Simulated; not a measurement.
All-electron atom: the potassium ion K+ in [Ar] (the NIST ground configuration). Calculated with a radial shooting solver on a logarithmic mesh with Libxc functionals: Dirac Kohn-Sham, PBE, spin-unpolarised, spherical densities, finite nucleus; Fermi nuclear charge, rms radius 3.4349 fm.

Normalised radial functions P(r) = r R(r) (large component), r in bohr:

r	2p1/2	2p3/2
0.009818	0.0210	0.0191
0.01248	0.0325	0.0301
0.01587	0.0501	0.0470
0.02017	0.0769	0.0729
0.02564	0.1169	0.1119
0.0326	0.1757	0.1694
0.04144	0.2601	0.2523
0.05226	0.3729	0.3636
0.06644	0.5284	0.5174
0.08446	0.7258	0.7135
0.1074	0.9594	0.9464
0.1365	1.2098	1.1972
0.1735	1.4407	1.4299
0.2206	1.5995	1.5921
0.2804	1.6304	1.6277
0.3536	1.5060	1.5079
0.4496	1.2276	1.2333
0.5715	0.8608	0.8681
0.7265	0.5030	0.5095
0.9236	0.2363	0.2406
1.174	0.0846	0.0867
1.493	0.0216	0.0223
1.897	0.0036	0.0038
2.393	0.0004	0.0004
3.042	0.0000	0.0000
3.867	0.0000	0.0000
4.916	0.0000	0.0000

2p1/2: eigenvalue -288.15 eV, 0 radial nodes, <r> = 0.349 bohr, 90 % of the charge inside 0.577 bohr. 2p3/2: eigenvalue -285.26 eV, 0 radial nodes, <r> = 0.351 bohr, 90 % of the charge inside 0.581 bohr.

The calculation behind this took 0.06 s of wall time on one thread (processor not recorded).
